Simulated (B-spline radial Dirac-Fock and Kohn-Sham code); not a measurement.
## Diagram lines of Bh²⁹⁺

System: Bh²⁹⁺, [Xe] 4f14 5d10 (predicted ground configuration).

Input of the calculation (task.json; shells as n, l, electrons):

```json
{"items": [{
  "Z": 107,
  "q": 29,
  "cfg": [[1, 0, 2], [2, 0, 2], [2, 1, 6], [3, 0, 2], [3, 1, 6], [3, 2, 10], [4, 0, 2], [4, 1, 6], [4, 2, 10], [4, 3, 14], [5, 0, 2], [5, 1, 6], [5, 2, 10]],
  "A": 270,
  "rrms": 5.9733,
  "do": ["binding"]
}]}
```

Command: `python xray_run.py task.json out`

These are calculated numbers from a radial B-spline solver; the model is ΔSCF Dirac-Fock with Breit, self-energy and vacuum polarisation, finite nucleus, configuration average. A line energy is the difference of two single-hole energies; the list is a selection of electric-dipole transitions between resolved j subshells. Electron correlation is not included.

```
 line  energy (keV)  wavelength (Å)
 Kβ2'       167.116        0.074190
Kβ2''       166.548        0.074444
  Kβ1       162.309        0.076388
  Kβ3       160.311        0.077340
  Kα1       144.385        0.085871
  Kα2       136.103        0.091096
  Lγ4        33.489         0.37022
  Lγ6        32.604         0.38027
  Lγ3        32.059         0.38674
  Lγ2        31.490         0.39372
  Lγ1        31.367         0.39527
  Lγ5        30.215         0.41034
  Lβ3        27.251         0.45497
  Lβ1        26.939         0.46024
  Lβ4        25.254         0.49095
  Lβ5        24.350         0.50917
  Lβ7        23.887         0.51905
   Lη        23.724         0.52261
  Lβ2        23.183         0.53482
 Lβ15        23.086         0.53706
  Lβ6        21.934         0.56527
  Lα1        19.015         0.65204
  Lα2        18.658         0.66452
   Lℓ        15.443         0.80287
   Mγ        5.2586          2.3577
   Mβ        4.9919          2.4837
  Mα1        4.6622          2.6594
  Mα2        4.6348          2.6751
  Mζ1        3.7167          3.3359
  Mζ2        3.5054          3.5370
```
